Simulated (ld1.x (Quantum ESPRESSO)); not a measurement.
# Pt (Z = 78): ultrasoft pseudisation with PBEsol, fully relativistic reference atom.

platinum (Pt), ultrasoft, made with ld1.x (Quantum ESPRESSO) 7.5 (PBEsol, fully relativistic). Core [Kr] 4d10 4f14, reference 5s2 5p6 5d10 6s0 6p0. Waves: 5s (bound): rcut 1.25, rcutus 1.40 bohr; 6s (bound, empty): rcut 1.25, rcutus 1.40 bohr; 5p (bound): rcut 1.45, rcutus 1.80 bohr; 6p (bound, empty): rcut 1.45, rcutus 1.80 bohr; 5d (bound): rcut 0.45, rcutus 0.55 bohr; 5d channel at 2.65 Ry: rcut 0.45, rcutus 0.55 bohr; 5f channel at 0.2 Ry: rcut 1.45, rcutus 1.60 bohr. Local part: all-electron potential smoothed inside 0.70 bohr (lloc = -2). Core correction: a·sin(br)/r model core inside 0.55 bohr. Augmentation charge: built from norm-conserving waves at rcut, not smoothed further.

Open shells are filled in proportion to 2j + 1 (rel_dist='average').

Question: Does this generation succeed?

Answer: No. ld1.x (Quantum ESPRESSO) 7.5 stopped with "compute_chi: chi too large beyond r_c": the function χ = (ε − T − V_loc)φ does not vanish beyond the cutoff radius. The 5d radius of 0.45 bohr lies inside the outermost node of the all-electron wave at 0.57 bohr.

The run behind this lasted 0.63 s of wall time on one thread (processor not recorded).
